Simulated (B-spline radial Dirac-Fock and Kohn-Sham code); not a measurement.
Elastic scattering of 143 eV positrons by neutral copernicium

Level of theory: relativistic (Dirac) partial waves in the static field of the Dirac-Fock atom, without polarisation or absorption potentials; a radial atomic solver. Below a few hundred eV the neglected polarisation potential matters, most of all at small angles.

Input of the calculation (task.json; shells as n, l, electrons):

```json
{"items": [{
  "Z": 112,
  "q": 0,
  "cfg": [[1, 0, 2], [2, 0, 2], [2, 1, 6], [3, 0, 2], [3, 1, 6], [3, 2, 10], [4, 0, 2], [4, 1, 6], [4, 2, 10], [4, 3, 14], [5, 0, 2], [5, 1, 6], [5, 2, 10], [5, 3, 14], [6, 0, 2], [6, 1, 6], [6, 2, 10], [7, 0, 2]],
  "A": 285,
  "rrms": 6.0716,
  "do": "elastic",
  "energies": [[143.0, 1]],
  "theta": [0, 0.5, 1, 2, 4, 8, 12, 16, 24, 32, 45, 60, 75, 90, 105, 120, 135, 150, 165, 180]
}]}
```

Launch: `python xray2_run.py task.json out`

```
θ (°)  dσ/dΩ (Å²/sr)
    0           13.1
  0.5           13.1
    1           13.1
    2           12.9
    4           12.3
    8           10.0
   12           7.30
   16           4.82
   24           1.83
   32          0.788
   45          0.374
   60          0.210
   75          0.132
   90         0.0931
  105         0.0708
  120         0.0574
  135         0.0491
  150         0.0441
  165         0.0414
  180         0.0405
```

Question: What integrated cross sections go with this distribution?

Answer: The total elastic cross section is 5.01 Å², the first transport cross section 1.23 Å² and the second, weighted with (3/2) sin²θ, 2.01 Å². The mean deflection is ⟨1 − cos θ⟩ = 0.246, and 7.6 % of the collisions scatter beyond 90°.
